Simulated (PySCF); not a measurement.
Isomers of C6H14O2Si, mass 146.076 u with the commonest isotopes. Level of theory: PBE0/pcSseg-1 in PySCF (dipole) on a GFN2-xTB geometry, gas phase. One conformer each, none proved a minimum here; rigid rotors.

**Question.** Order these by rotational constant C, smallest first.
A. `[CH2:1]=[CH:2][C@H:3]([CH3:4])[Si:5]([OH:6])([OH:7])[CH2:8][CH3:9]` with C1–C2–C3–C4 -143°, C2–C3–Si5–O6 64°, C3–Si5–O6–H -177°, C3–Si5–O7–H 35°, C3–Si5–C8–C9 -178°
B. `[CH3:1][C:2]([CH3:3])([CH3:4])[CH2:5][C:6](=[O:7])[O:8][SiH3:9]` with C2–C5–C6–O7 77°, C5–C6–O8–Si9 175°
C. `[CH3:1]/[CH:2]=[CH:3]/[CH2:4][Si:5]([OH:6])([OH:7])[CH2:8][CH3:9]` with C2–C3–C4–Si5 101°, C3–C4–Si5–O6 55°, C4–Si5–O6–H 62°, C4–Si5–O7–H 70°, C4–Si5–C8–C9 -58°
D. `[CH3:1][CH2:2][C:3]1([CH2:4][CH3:5])[CH2:6][O:7][SiH2:8][O:9]1` with C1–C2–C3–C4 -59°, C2–C3–C4–C5 -60°, C2–C3–C6–O7 140°, C3–C6–O7–Si8 -19°, C6–O7–Si8–O9 7°, O7–Si8–O9–C3 9°
E. `[CH3:1][CH2:2][CH2:3][Si:4]([OH:5])([OH:6])[CH:7]1[CH2:8][CH2:9]1` with C1–C2–C3–Si4 180°, C2–C3–Si4–O5 -55°, C3–Si4–O5–H -62°, C3–Si4–O6–H -157°, C3–Si4–C7–C8 146°

**Answer.** C (622.5 MHz), E (667.6 MHz), B (693.7 MHz), A (788.2 MHz), D (908.9 MHz).

**Question.** Order these by rotational constant A, largest first.
A. `[CH3:1][C:2]([CH3:3])([CH3:4])[CH2:5][C:6](=[O:7])[O:8][SiH3:9]` with C2–C5–C6–O7 77°, C5–C6–O8–Si9 175°
B. `[CH3:1]/[CH:2]=[CH:3]/[CH2:4][Si:5]([OH:6])([OH:7])[CH2:8][CH3:9]` with C2–C3–C4–Si5 101°, C3–C4–Si5–O6 55°, C4–Si5–O6–H 62°, C4–Si5–O7–H 70°, C4–Si5–C8–C9 -58°
C. `[CH3:1][CH2:2][CH2:3][Si:4]([OH:5])([OH:6])[CH:7]1[CH2:8][CH2:9]1` with C1–C2–C3–Si4 180°, C2–C3–Si4–O5 -55°, C3–Si4–O5–H -62°, C3–Si4–O6–H -157°, C3–Si4–C7–C8 146°
D. `[CH2:1]=[CH:2][C@H:3]([CH3:4])[Si:5]([OH:6])([OH:7])[CH2:8][CH3:9]` with C1–C2–C3–C4 -143°, C2–C3–Si5–O6 64°, C3–Si5–O6–H -177°, C3–Si5–O7–H 35°, C3–Si5–C8–C9 -178°

**Answer.** A (2821 MHz), B (2528 MHz), C (2360 MHz), D (2102 MHz).

**Question.** Order these by out-of-plane moment Σ m c² = (Ia + Ib − Ic)/2, smallest first.
A. `[CH2:1]=[CH:2][C@H:3]([CH3:4])[Si:5]([OH:6])([OH:7])[CH2:8][CH3:9]` with C1–C2–C3–C4 -143°, C2–C3–Si5–O6 64°, C3–Si5–O6–H -177°, C3–Si5–O7–H 35°, C3–Si5–C8–C9 -178°
B. `[CH3:1][C:2]([CH3:3])([CH3:4])[CH2:5][C:6](=[O:7])[O:8][SiH3:9]` with C2–C5–C6–O7 77°, C5–C6–O8–Si9 175°
C. `[CH3:1][CH2:2][C:3]1([CH2:4][CH3:5])[CH2:6][O:7][SiH2:8][O:9]1` with C1–C2–C3–C4 -59°, C2–C3–C4–C5 -60°, C2–C3–C6–O7 140°, C3–C6–O7–Si8 -19°, C6–O7–Si8–O9 7°, O7–Si8–O9–C3 9°
D. `[CH3:1][CH2:2][CH2:3][Si:4]([OH:5])([OH:6])[CH:7]1[CH2:8][CH2:9]1` with C1–C2–C3–Si4 180°, C2–C3–Si4–O5 -55°, C3–Si4–O5–H -62°, C3–Si4–O6–H -157°, C3–Si4–C7–C8 146°

**Answer.** B (67.49 u·Å²), D (71.62 u·Å²), C (73.60 u·Å²), A (78.05 u·Å²).

```tsv
SMILES	point group	Ia (u·Å²)	Ib (u·Å²)	Ic (u·Å²)	κ	μa (D)	μb (D)	μc (D)
C=C[C@H](C)[Si](O)(O)CC	C1	240.41	556.90	641.20	-0.82	0.38	0.04	0.19
CCC1(CC)CO[SiH2]O1	C1	243.73	459.53	556.05	-0.67	1.12	0.17	0.15
CCC[Si](O)(O)C1CC1	C1	214.11	686.20	757.05	-0.92	1.09	0.87	0.86
C/C=C/C[Si](O)(O)CC	C1	199.91	767.81	811.86	-0.96	0.22	1.21	1.02
CC(C)O[C@H]1CC[SiH2]O1	C1	200.15	576.63	630.04	-0.91	0.03	0.34	0.29
CC(C)(C)CC(=O)O[SiH3]	C1	179.12	684.33	728.48	-0.96	0.39	1.63	0.35
```

Timing: 6 timed runs behind this (PBE0/pcSseg-1 NMR shielding; inputs of 23 atoms) took 48 s to 2.3 min of wall time each (median 69 s), on one thread of various AMD EPYC, Arm Neoverse and Intel Xeon processors. The hosts were shared with other jobs, which can slow a run.
